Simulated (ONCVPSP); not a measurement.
**How hard is this americium ONCV potential?**

```json
{
 "Element": "americium",
 "Generator": "ONCVPSP 4.0.1",
 "Type": "optimised norm-conserving Vanderbilt (ONCV)",
 "Functional": "PBE",
 "Relativity": "scalar-relativistic",
 "Frozen core": "[Xe] 4f14 5d10 5f7",
 "Valence charge": "10",
 "Reference configuration": "6s2 6p6 7s0.5 (charge +1.5)",
 "Partial waves": "6s+7s: rc 2.05 bohr, ncon 3, nbas 8, qcut 6.7 1/bohr, 2 projectors; 6p: rc 2.50 bohr, ncon 4, nbas 8, qcut 6.1 1/bohr, 2 projectors, debl 2.1 Ha; d scattering state at 0.03 Ha: rc 2.20 bohr, ncon 4, nbas 9, qcut 5.1 1/bohr, 3 projectors, debl 2.7 Ha",
 "Local potential": "polynomial inside 1.60 bohr (lpopt 5, dvloc0 0 Ha)",
 "Core correction": "none"
}
```

In the d channel the program set the typed energies aside and used 0.050, 2.750, 5.450 Ha.

**Question.** For each optimised wave give the share of its norm inside rc, the residual kinetic energy above qcut (Ha) and the cutoffs (Ha) for errors of 10, 1, 0.1 and 0.01 mHa per electron.

**Answer.**

```csv
wave,norm inside rc,residual KE,10 mHa,1 mHa,0.1 mHa,0.01 mHa
6s,0.922,2.0e-07,11.4,14.6,17.2,19.1
7s,0.067,1.2e-07,9.4,13.3,16.4,18.7
6p,0.900,4.7e-08,4.1,10.2,12.9,15.1
p projector 2,0.144,6.2e-07,4.5,11.5,14.4,16.4
d projector 1,0.135,1.2e-05,3.6,5.2,9.8,14.3
d projector 2,0.119,1.4e-04,7.2,11.0,13.9,41.7
d projector 3,0.120,8.4e-03,12.6,17.6,50.7,97.1
```

The occupied waves need 15 Ha and 17 Ha for 1 and 0.1 mHa. Note: no bound ghost flagged; GHOST(+) flagged for s at 41.8 eV, p at 130.9 eV, d at 278.3 eV.

Cost: the ONCVPSP run behind this took 6 s of wall time on one thread (processor not recorded).
